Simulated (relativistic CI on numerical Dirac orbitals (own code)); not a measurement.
# Ts45+: sensitivity of the levels to the model

Base calculation: Dirac-Coulomb-Breit CI, separate exchange-only KLI orbitals for each configuration, a model potential for QED, unscaled Slater integrals.

Configuration list (outside the closed core [Kr] 4d10 4f14): 5s2.5p6.5d4, 5s2.5p6.5d3.5f, 5s2.5p5.5d5, 5s2.5p6.5d3.5g, 5s2.5p6.5d3.6s, 5s.5p6.5d5, 5s2.5p6.5d2.5f.6s, 5s2.5p6.5d3.6p, 5s.5p6.5d4.5f, 5s2.5p6.5d2.6s2, 5s2.5p6.5d.5f.6s2, 5s2.5p6.5d.5g.6s2, 5s2.5p6.5d.6s2.6p, 5p6.5d6, 5p5.5d7. Double excitations out of closed p, d and f shells are left out; levels of such configurations are missing from the list, as are those of other unlisted configurations, and high levels can miss mixing partners.

Variants: (1) QED terms removed; (2) one mean potential for all configurations. Shifts of the energy above 5s2.5p6.5d4 3P_0, in cm⁻¹, for the lowest level and the first level of each name with at least 55 % of one term (blank where a level changes its place among those of its configuration and J or its character, or is not in the variant):

| Level | Base | Δ(1) | Δ(2) |
| --- | --- | --- | --- |
| 5s2.5p6.5d4 3P_0 | 0 | 0 | 0 |
| 5s2.5p6.5d4 5D_0 | 813039 | -1339 | -99 |
| 5s2.5p6.5d4 3H_5 | 842161 | -1340 | -101 |
| 5s2.5p6.5d4 1I_6 | 853725 | -1342 | -101 |
| 5s2.5p6.5d4 1S_0 | 1016998 | -1351 | -78 |
| 5s2.5p6.5d4 3G_5 | 1270499 | -2010 | -146 |
| 5s2.5p6.5d4 3H_6 | 1273735 | -2012 | -148 |
| 5s2.5p6.5d4 3P_1 | 1339178 | -2006 | -135 |
| 5s2.5p6.5d4 1G_4 | 1344300 | -2007 | -136 |

At this charge energies of transitions that change n are usually good to better than 1 %, and those within a shell (Δn = 0) to a few per cent.

Ionisation energy from the two ground configurations alone: base 1814.06 eV.

LS names give the leading component of a level, which can be under half, so a name can repeat, a term be missing and a line seem to break the LS rules.

Timing: 3 timed runs behind this took 1.9 to 3 s of wall time each, on one thread of Arm Neoverse N1. The hosts were shared with other jobs, which can slow a run.
